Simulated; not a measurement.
Values are calculated unless marked as measured or tabulated.
Ac II, 88 electrons, occupied as [Rn] 7s2. Code: a radial shooting solver on a logarithmic mesh with Libxc functionals. Model: Dirac Kohn-Sham, exchange-only PBE, spin-unpolarised, spherical densities, finite nucleus; Fermi nuclear charge, rms radius 5.6697 fm.

Normalised radial functions P(r) = r R(r) (large component), r in bohr:

r            5p3/2
0.0005641   0.0009
0.0007768   0.0016
0.00107     0.0029
0.001462    0.0052
0.002013    0.0092
0.002772    0.0163
0.003817    0.0284
0.005257    0.0488
0.007181    0.0804
0.00989     0.1297
0.01362     0.1985
0.01876     0.2818
0.02583     0.3563
0.03557     0.3703
0.04859     0.2562
0.06692    -0.0310
0.09216    -0.3884
0.1269     -0.5101
0.1748     -0.1118
0.2388      0.5479
0.3288      0.6962
0.4528     -0.1071
0.6236     -1.0969
0.8588     -1.2680
1.173      -0.7361
1.616      -0.2256
2.225      -0.0340
3.064      -0.0021
4.22       0.0000
5.765      0.0000
7.939      0.0000
10.93      0.0000

5p3/2: eigenvalue -169.42 eV, 3 radial nodes at r = 0.0651, 0.184, 0.439 bohr, <r> = 0.828 bohr, 90 % of the charge inside 1.18 bohr.

The run behind this needed 0.17 s of wall time on one thread of AMD EPYC 7R43. The host was shared with other jobs, which can slow a run.
